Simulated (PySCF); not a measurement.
Isomers of C8H11N, from PBE0-D3(BJ)/def2-SVP geometry optimisation, gas phase in PySCF. One conformer each, no zero-point energy, no frequencies.

**Question.** Which is lowest in electronic energy at this level?
A. `[CH3:1][NH:2][c:3]1[cH:4][cH:5][c:6]([CH3:7])[cH:8][cH:9]1` with C1–N2–C3–C4 -170° (N-methyl-p-toluidine): A = 4737, B = 964.1, C = 810.0 MHz, dipole 1.68 D
B. `[CH3:1][CH:2]([CH3:3])[c:4]1[cH:5][cH:6][cH:7][cH:8][n:9]1` with C1–C2–C4–C5 118° (2-isopropylpyridine): A = 3426, B = 1133, C = 1043 MHz, dipole 1.73 D
C. `[CH3:1][c:2]1[cH:3][cH:4][c:5]([CH2:6][NH2:7])[cH:8][cH:9]1` with C4–C5–C6–N7 -88°, C5–C6–N7–H -57° and 58°: A = 4411, B = 936.9, C = 830.2 MHz, dipole 1.61 D
D. `[CH3:1][CH2:2][c:3]1[cH:4][cH:5][cH:6][cH:7][c:8]1[NH2:9]` with C1–C2–C3–C4 -98°: A = 2652, B = 1421, C = 999.2 MHz, dipole 1.91 D
E. `[CH3:1]/[CH:2]=[CH:3]/[C:4]([C:5]#[N:6])=[CH:7]\[CH2:8][CH3:9]` with C2–C3–C4–C5 0°, C4–C7–C8–C9 -120°: A = 1929, B = 962.7, C = 671.0 MHz, dipole 4.33 D

**Answer.** D. That is `CCC1=CC=CC=C1N`, 4.8 kcal/mol below the next.

```tsv
SMILES	mapped SMILES	E (Eh)	relative (kcal/mol)	relative (kJ/mol)	dipole (D)
CCc1ccccc1N	[CH3:1][CH2:2][c:3]1[cH:4][cH:5][cH:6][cH:7][c:8]1[NH2:9]	-365.55687	0.0	0.0	1.91
CC(C)c1ccccn1	[CH3:1][CH:2]([CH3:3])[c:4]1[cH:5][cH:6][cH:7][cH:8][n:9]1	-365.54921	4.8	20.1	1.73
CNc1ccc(C)cc1	[CH3:1][NH:2][c:3]1[cH:4][cH:5][c:6]([CH3:7])[cH:8][cH:9]1	-365.54831	5.4	22.5	1.68
Cc1ccc(CN)cc1	[CH3:1][c:2]1[cH:3][cH:4][c:5]([CH2:6][NH2:7])[cH:8][cH:9]1	-365.54505	7.4	31.0	1.61
C/C=C/C(C#N)=C\CC	[CH3:1]/[CH:2]=[CH:3]/[C:4]([C:5]#[N:6])=[CH:7]\[CH2:8][CH3:9]	-365.48700	43.8	183.4	4.33
```

As drawn, the lowest has an aromatic ring and an N–H bond, which the highest lacks; the highest has a C≡N group and a C=C bond outside aromatic rings, which the lowest lacks.

Timing: 5 timed runs behind this (PBE0-D3(BJ)/def2-SVP geometry optimisation; inputs of 20 atoms) took 54 s to 2.4 min of wall time each (median 69 s), on one thread (processor not recorded).
